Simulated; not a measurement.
Reactions of `O[SiH](O)[GeH3]`.

Program: an electronic-structure code. Geometries: PBE0-D4/def2-TZVP. ΔE: electronic, gas phase. CCSD(T)/CBS is the MP2 limit (def2-TZVPP, def2-QZVPP) plus CCSD(T) − MP2 in def2-TZVPP, frozen cores. This one scheme is used for every species, atoms too. Functionals use def2-TZVPP. B3LYP here is the variant with VWN-RPA as its local correlation; programs differ in this. Open shells (•) are unrestricted, without spin–orbit coupling. Spin–orbit coupling would lower the free atoms: a little for O, Si; clearly for Ge. def2 core potentials past Kr. Bonds to Ge, Te are less sure, by a few kJ/mol each and by 10 to 20 or more in all where they break to atoms, as the def2 sets lack core-valence functions. Scalar relativity is left out up to krypton. Each species was taken in one conformer, which may not be the lowest.

```json
{"reaction": "`O[SiH](O)[GeH3]` → Ge• + 6 H• + 2 O• + Si•", "PBE0-D4 (kJ/mol)": "3247", "B3LYP-D4 (kJ/mol)": "3280", "PBE-D4 (kJ/mol)": "3301", "ωB97M-V (kJ/mol)": "3297", "CCSD(T)/CBS(def2) (kJ/mol)": "3328"}
{"reaction": "`O[SiH](O)[GeH3]` + `O[SiH2]O` → `O[SiH2]O[SiH](O)O` + GeH₄", "PBE0-D4 (kJ/mol)": "-127", "B3LYP-D4 (kJ/mol)": "-140", "PBE-D4 (kJ/mol)": "-115", "ωB97M-V (kJ/mol)": "-142", "CCSD(T)/CBS(def2) (kJ/mol)": "-140"}
{"reaction": "`O[SiH](O)[GeH3]` + `C[Te][SiH2][SiH3]` → `O[SiH](O)[SiH2][SiH3]` + `C[Te][GeH3]`", "PBE0-D4 (kJ/mol)": "3", "B3LYP-D4 (kJ/mol)": "3", "PBE-D4 (kJ/mol)": "4", "ωB97M-V (kJ/mol)": "5", "CCSD(T)/CBS(def2) (kJ/mol)": "7"}
{"reaction": "`O[SiH](O)[GeH3]` + `[OH][GeH2][OH]` → `[OH][GeH2][O][SiH](O)O` + GeH₄", "PBE0-D4 (kJ/mol)": "-134", "B3LYP-D4 (kJ/mol)": "-146", "PBE-D4 (kJ/mol)": "-122", "ωB97M-V (kJ/mol)": "-150", "CCSD(T)/CBS(def2) (kJ/mol)": "-147"}
{"reaction": "`O[SiH](O)[GeH3]` + `Cl[SiH2]C[SiH2]Cl` → `O[SiH](O)C[SiH2]Cl` + `Cl[SiH2][GeH3]`", "PBE0-D4 (kJ/mol)": "-28", "B3LYP-D4 (kJ/mol)": "-29", "PBE-D4 (kJ/mol)": "-26", "ωB97M-V (kJ/mol)": "-29", "CCSD(T)/CBS(def2) (kJ/mol)": "-27"}
{"reaction": "`O[SiH](O)[GeH3]` → `O[SiH2]O` + `[GeH2]`", "PBE0-D4 (kJ/mol)": "186", "B3LYP-D4 (kJ/mol)": "158", "PBE-D4 (kJ/mol)": "181", "ωB97M-V (kJ/mol)": "162", "CCSD(T)/CBS(def2) (kJ/mol)": "171"}
{"reaction": "`O[SiH](O)[GeH3]` → `[GeH3]`• + `O[SiH]O`•", "PBE0-D4 (kJ/mol)": "310", "B3LYP-D4 (kJ/mol)": "304", "PBE-D4 (kJ/mol)": "307", "ωB97M-V (kJ/mol)": "320", "CCSD(T)/CBS(def2) (kJ/mol)": "328"}
{"reaction": "`O[SiH](O)[GeH3]` + `CO[SiH2]F` → `O[SiH2][GeH3]` + `CO[SiH](O)F`", "PBE0-D4 (kJ/mol)": "-16", "B3LYP-D4 (kJ/mol)": "-15", "PBE-D4 (kJ/mol)": "-12", "ωB97M-V (kJ/mol)": "-16", "CCSD(T)/CBS(def2) (kJ/mol)": "-16"}
{"reaction": "`O[SiH](O)[GeH3]` + `O[SiH](S)Cl` → `O[SiH](O)S[SiH](O)Cl` + GeH₄", "PBE0-D4 (kJ/mol)": "-76", "B3LYP-D4 (kJ/mol)": "-77", "PBE-D4 (kJ/mol)": "-71", "ωB97M-V (kJ/mol)": "-80", "CCSD(T)/CBS(def2) (kJ/mol)": "-78"}
{"reaction": "`O[SiH](O)[GeH3]` + `C[O][Al]([OH])[SiH3]` → `O[SiH]([SiH3])[GeH3]` + `C[O][Al]([OH])[OH]`", "PBE0-D4 (kJ/mol)": "-17", "B3LYP-D4 (kJ/mol)": "-20", "PBE-D4 (kJ/mol)": "-15", "ωB97M-V (kJ/mol)": "-17", "CCSD(T)/CBS(def2) (kJ/mol)": "-20"}
```

Largest T1 diagnostic: 0.015, for `O[SiH]O`•.

Wall times of runs on species here (3 to 13 atoms): PBE-D4/def2-TZVPP single point (23 runs), 0.6 to 16 s each on 2 to 4 threads, plus one NVIDIA H100 GPU for 4 of the runs; B3LYP-D4/def2-TZVPP single point (23 runs), 0.7 to 18 s each on 2 to 4 threads, plus one NVIDIA H100 GPU for 4 of the runs; wB97M-V/def2-TZVPP single point (23 runs), 2 to 30 s each on 2 to 4 threads, plus one NVIDIA H100 GPU for 4 of the runs; MP2/def2-QZVPP single point (20 runs), 3.6 to 38 s each on 2 to 4 threads, plus one NVIDIA H100 GPU for 5 of the runs; PBE0-D4/def2-TZVP relaxation (23 runs), 2.5 s to 4.3 min each on 2 to 4 threads, plus one NVIDIA H100 GPU for 5 of the runs; PBE0-D4/def2-TZVP vibrational analysis (16 runs), 3 s to 3.3 min each on 2 to 4 threads, plus one NVIDIA H100 GPU for one of the runs. They ran on various AMD EPYC and Arm Neoverse processors (where recorded). Some hosts and some GPUs were shared with other jobs. The program was a development build.
